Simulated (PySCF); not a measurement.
Er(III) with different ligands

Computed with PySCF 2.14.0, PBE0, def2-SVP on the ligands, density fitting, scalar-relativistic core potentials, no spin-orbit coupling, vacuum. The metal has lcecp-1-SVP with ECP57. Each complex is relaxed within the symmetry of a template of the same shape. Distances are means of the shortest metal–ligand contacts, charges and spins Mulliken's; removal energies are rigid, with the ligand's formal charge and no counterpoise, so too large; for an anion taken off a cation in vacuum most of it is the attraction of opposite charges, and multiply charged cations can part far more cheaply with an electron moved from ligand to metal. lcecp potentials hold a fixed number of 4f electrons in the core, out of states, spins and gaps.

```json
{"complex": "ErF3(H2O)", "point group": "Cs", "M–first ligand (Å)": "2.005", "charge on M (e)": "1.18", "dipole (D)": "6.68", "removal of one first-named ligand (eV)": "11.29", "strongest infrared band, degenerate modes summed (cm⁻¹)": "567", "unstable modes (below −25 cm⁻¹)": "0"}
{"complex": "ErCl3(H2O)", "point group": "C1", "M–first ligand (Å)": "2.463", "charge on M (e)": "0.84", "dipole (D)": "5.87", "removal of one first-named ligand (eV)": "9.15", "strongest infrared band, degenerate modes summed (cm⁻¹)": "–", "unstable modes (below −25 cm⁻¹)": "not given"}
{"complex": "Er(BH4)3(H2O)", "point group": "C1", "M–first ligand (Å)": "2.231", "charge on M (e)": "0.38", "dipole (D)": "6.13", "removal of one first-named ligand (eV)": "7.84", "strongest infrared band, degenerate modes summed (cm⁻¹)": "–", "unstable modes (below −25 cm⁻¹)": "not given"}
{"complex": "Er(OCH3)3(NH3)", "point group": "C1", "M–first ligand (Å)": "2.049", "charge on M (e)": "1.07", "dipole (D)": "4.83", "removal of one first-named ligand (eV)": "9.42", "strongest infrared band, degenerate modes summed (cm⁻¹)": "–", "unstable modes (below −25 cm⁻¹)": "not given"}
{"complex": "Er(OH)3(NH3)", "point group": "C3v", "M–first ligand (Å)": "2.041", "charge on M (e)": "0.88", "dipole (D)": "4.20", "removal of one first-named ligand (eV)": "10.61", "strongest infrared band, degenerate modes summed (cm⁻¹)": "341", "unstable modes (below −25 cm⁻¹)": "0"}
```

Problem. A further member has point group C1, M–first ligand (Å) 2.577, charge on M (e) 0.69, dipole (D) 5.20, removal of one first-named ligand (eV) 8.76. Which complex is it?

Solution. Er(SH)3(H2O). This is one of several that fit.

Moved off a saddle point of the template and relaxed again: ErCl3(H2O), Er(BH4)3(H2O), Er(OCH3)3(NH3). One start shape was tried for each, so a minimum needn't be the lowest isomer.

Timing: 20 timed runs behind this (inputs of 7 to 20 atoms) took 1.5 s to 5.6 min of wall time each (median 27 s), on 2 to 4 threads of Arm Neoverse V1 or Intel Xeon Platinum 8259CL (Skylake/Cascade Lake). The hosts were shared with other jobs.
